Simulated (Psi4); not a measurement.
C6H13Te, charge +1, singlet, geometry from GFN2-xTB (a state made from the parent by changing its charge) (all electrons, no relativity). Base run: B3LYP/STO-3G (Psi4 1.11).

Psi4 was given this input:
```
memory 2 GB

molecule {
1 1
  C     1.65639927   -0.53950769   -1.06783427
  C     2.01394217   -0.05564950    0.26002479
  C     2.10320136   -0.95431061    1.44412771
  Te    0.00312691    0.71160316   -0.37816026
  C    -1.28741786   -0.94130866    0.39620253
  C    -2.38415573   -1.20052357   -0.62075328
  C    -1.82321391   -0.55754762    1.76256507
  H     2.15713763   -0.11494546   -1.92805634
  H     1.38223245   -1.58180518   -1.17568321
  H     2.67604522    0.80429317    0.29694005
  H     1.42988114   -1.80531822    1.38046159
  H     1.92974543   -0.41480070    2.37335472
  H     3.12339219   -1.34075194    1.48592398
  H    -0.61999619   -1.80549726    0.46508670
  H    -2.98865258   -2.04043820   -0.28176385
  H    -1.97539430   -1.45265812   -1.59918386
  H    -3.04175095   -0.33888692   -0.72362284
  H    -1.02017358   -0.36512794    2.47316404
  H    -2.42666138   -1.37731673    2.14916644
  H    -2.46093639    0.32297557    1.70255057
}

set basis sto-3g
set scf_type pk

energy('b3lyp')
print_variables()
```

Variants of this job, named by their change:

```tsv
change	E (Eh)	core-seconds (rough)	outcome
base	-6782.68819	20	converged
functional = revpbe	?	20	converged
functional = wb97x-v	-	-	cut at the time limit
functional = svwn	-6776.48046	20	converged
functional = pw6b95	-6785.14175	30	converged
functional = blyp	-6782.36455	20	converged
functional = r2scan	-6782.72944	60	converged
functional = m06	-6782.41752	30	converged
functional = hse06	?	40	converged
functional = cam-b3lyp	-6782.73339	30	converged
functional = wb97x	?	20	converged
functional = b3lyp5	-6782.30267	20	converged
functional = bhhlyp	-6782.74122	10	converged
```

Task: What belongs in the gaps?

Result: 
- functional = revpbe, E (Eh): -6782.28234
- functional = hse06, E (Eh): -6782.08930
- functional = wb97x, E (Eh): -6782.84960

Total energies compare only within one method and basis.
